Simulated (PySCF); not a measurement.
C₅H₄OS.
Atom-mapped SMILES: `[O:1]=[CH:2][c:3]1[cH:4][cH:5][s:6][cH:7]1`

Definitions: NICS(0) = −σiso at the ring centroid; NICS(1) = −σiso and NICS(1)zz = −σzz at ±1 Å along the ring normal z. Level: GIAO B97-2/pcSseg-2 (PySCF, non-relativistic, gas phase) on the PBE0-D3(BJ)/def2-TZVP geometry, one conformer.

Ring bond lengths (Å): C3–C4 1.422, C4–C5 1.360, C5–S6 1.710, S6–C7 1.690, C7–C3 1.373.

Task: Give the NICS values of each ring in ppm.

Result: 
| ring | type | NICS(0) | NICS(1), two faces | NICS(1)zz, two faces | rms pucker (Å) | centre to ring atoms, mean (Å) |
| --- | --- | --- | --- | --- | --- | --- |
| C3–C4–C5–S6–C7 | 5-membered ring with S; formal bonds all aromatic | -12.3 | -10.0 / -10.0 | -27.6 / -27.6 | 0.00 | 1.28 |

Task: What can be read from them?

Result: 
- C3–C4–C5–S6–C7: mean NICS(1)zz -27.6 ppm, shielded. For a flat ring without four-coordinate atoms the NICS criterion counts such a value as aromatic.

Task: How equal are the bonds by HOMA? Use HOMA with the parameters of Krygowski (1993).

Result: 
- C3–C4–C5–S6–C7: HOMA 0.87; the largest term is that of C3–C4, α(R − Ropt)² = 0.29. The geometric and the magnetic index point the same way.

Task: How shielded are the nuclei of the rings and their hydrogens (means over atoms taken as equivalent)?

Result: 
```csv
atoms,environment,σ isotropic (ppm),"principal values of the symmetric part, first atom (ppm)"
C3,substituted aromatic carbon,35.9,"-35.7, 18.5, 124.7"
C4,aromatic CH carbon,49.2,"-35.2, 29.9, 152.8"
C5,aromatic CH next to a ring sulfur,51.9,"-38.2, 50.2, 143.6"
S6,thiophene-type sulfur,250.2,"125.9, 243.1, 381.8"
C7,aromatic CH next to a ring sulfur,45.7,"-46.9, 29.2, 154.7"
H on C4,aromatic hydrogen,23.92,"21.7, 23.4, 26.7"
H on C5,aromatic hydrogen,24.23,"21.4, 24.5, 26.8"
H on C7,aromatic hydrogen,23.18,"20.2, 22.6, 26.7"
```

Task: How do the values depend on the level or the medium?

Result: 
```json
{"level": "B97-2/pcSseg-2, gas", "NICS(0), C3–C4–C5–S6–C7": "-12.3", "mean NICS(1)zz, C3–C4–C5–S6–C7": "-27.6"}
{"level": "KT3/pcSseg-2, gas", "NICS(0), C3–C4–C5–S6–C7": "-12.4", "mean NICS(1)zz, C3–C4–C5–S6–C7": "-27.2"}
{"level": "PBE0/pcSseg-2, gas", "NICS(0), C3–C4–C5–S6–C7": "-12.2", "mean NICS(1)zz, C3–C4–C5–S6–C7": "-27.9"}
{"level": "wB97X-D/pcSseg-2, gas", "NICS(0), C3–C4–C5–S6–C7": "-12.0", "mean NICS(1)zz, C3–C4–C5–S6–C7": "-27.7"}
{"level": "WP04/pcSseg-2, IEF-PCM chloroform", "NICS(0), C3–C4–C5–S6–C7": "-12.1", "mean NICS(1)zz, C3–C4–C5–S6–C7": "-25.8"}
{"level": "wB97X-D/pcSseg-2, IEF-PCM chloroform", "NICS(0), C3–C4–C5–S6–C7": "-11.8", "mean NICS(1)zz, C3–C4–C5–S6–C7": "-27.6"}
```

The geometry is the same throughout; the continuum's cavity takes Bondi-type radii × 1.2.

Conformer computed: `[O:1]=[CH:2][c:3]1[cH:4][cH:5][s:6][cH:7]1`: O1–C2–C3–C4 180°.

Wall-clock times with 11 atoms in the input: WP04/pcSseg-2 NMR shielding, 46 s; PBE0/pcSseg-2 NMR shielding, 48 s; B97-2/pcSseg-2 NMR shielding, 66 s; wB97X-D/pcSseg-2 NMR shielding (2 runs), 66 to 73 s each; KT3/pcSseg-2 NMR shielding, 77 s. They ran on one thread of AMD EPYC 7R43. This isn't a like-for-like benchmark. The hosts were shared with other jobs, which can slow a run.
